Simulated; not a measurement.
Values are calculated unless marked as measured or tabulated.
Species: a nucleus of charge 104.5 with 103 electrons. Configuration: [Rn] 5f14 6d2 7s1. Level of theory: scalar-relativistic Kohn-Sham, SCAN, spin-polarised, spherical densities, finite nucleus; open shells are filled with parallel spins first (spin-orbit coupling, left out, can overturn this in heavy ions); meta-GGA in the generalised Kohn-Sham scheme; Fermi nuclear charge, rms radius 5.96 fm (estimated from 0.836 A^(1/3) + 0.57 fm) (a radial shooting solver on a logarithmic mesh with Libxc functionals).

Radial electron density D(r) = 4 pi r^2 rho(r):

```
   r/bohr * D(r) (the largest magnitude, 213, reaches the edge; | marks zero)
0.0008972 |         *
 0.001053 |           *
 0.001236 |             *
 0.001438 |                *
 0.001688 |                   *
 0.001965 |                      *
 0.002306 |                         *
 0.002685 |                            *
  0.00315 |                               *
 0.003697 |                                  *
 0.004304 |                                     *
 0.005051 |                                       *
  0.00588 |                                        *
   0.0069 |                                        *
 0.008097 |                                       *
 0.009427 |                                     *
  0.01106 |                                    *
  0.01288 |                                  *
  0.01511 |                                  *
  0.01774 |                                    *
  0.02065 |                                        *
  0.02423 |                                              *
  0.02821 |                                                   *
   0.0331 |                                                      *
  0.03853 |                                                     *
  0.04522 |                                                 *
  0.05307 |                                             *
  0.06178 |                                           *
   0.0725 |                                             *
   0.0844 |                                                  *
  0.09904 |                                                     *
   0.1162 |                                                  *
   0.1353 |                                          *
   0.1588 |                                    *
   0.1849 |                                   *
   0.2169 |                                       *
   0.2525 |                                        *
   0.2964 |                                 *
   0.3478 |                       *
   0.4049 |                *
   0.4751 |              *
   0.5531 |               *
   0.6491 |              *
   0.7617 |           *
   0.8867 |        *
    1.041 |     *
    1.211 |    *
    1.422 |  *
    1.668 | *
    1.942 |*
    2.279 |*
    2.653 *
    3.114 *
    3.625 *
    4.254 *
    4.992 *
    5.811 *
     6.82 *
    7.939 *
```

D(r) has 5 maxima, at r = 0.00642, 0.0347, 0.0998, 0.239, 0.553 bohr, and minima at 0.0140, 0.0618, 0.172, 0.471 bohr, inside which lie 1.80, 10.65, 30.28, 63.14 electrons.

Cost: the run behind this needed 0.49 s (wall time) on one thread (processor not recorded).
